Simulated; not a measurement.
Values are calculated unless marked as measured or tabulated.
Question: Rg, configuration [Rn] 5f14 6d10 7s1 (a chosen configuration; the ground configuration is not known). Level of theory: Dirac Kohn-Sham, PBE, spin-unpolarised, spherical densities, finite nucleus; Fermi nuclear charge, rms radius 6.05 fm (estimated from 0.836 A^(1/3) + 0.57 fm) (a radial shooting solver on a logarithmic mesh with Libxc functionals).

Spin-orbit splittings of the eigenvalues, e(l+1/2) - e(l-1/2), with zeta = 2 splitting/(2l+1) and mean radii in bohr:

shell  occ.  splitting (eV)  zeta (eV)  <r> j=l-1/2  <r> j=l+1/2
2p        6           10300       6866      0.03187      0.04508
3p        6            2484       1656       0.1003       0.1239
3d       10           429.5      171.8       0.1056       0.1120
4p        6           704.5      469.7       0.2284       0.2715
4d       10               ?          ?       0.2630       0.2745
4f       14           33.67      9.621       0.2539       0.2593
5p        6           199.7      133.2       0.4700       0.5552
5d       10           28.44      11.38       0.5888       0.6146
5f       14           5.823      1.664       0.7233       0.7411
6p        6           39.92      26.61        1.023        1.266
6d       10           2.724      1.089        1.761        1.944

Estimate the 4d splitting.

Answer: 114.9 eV (zeta = 45.98 eV).

Run time: the calculation behind this needed 0.22 s on one thread (processor not recorded).
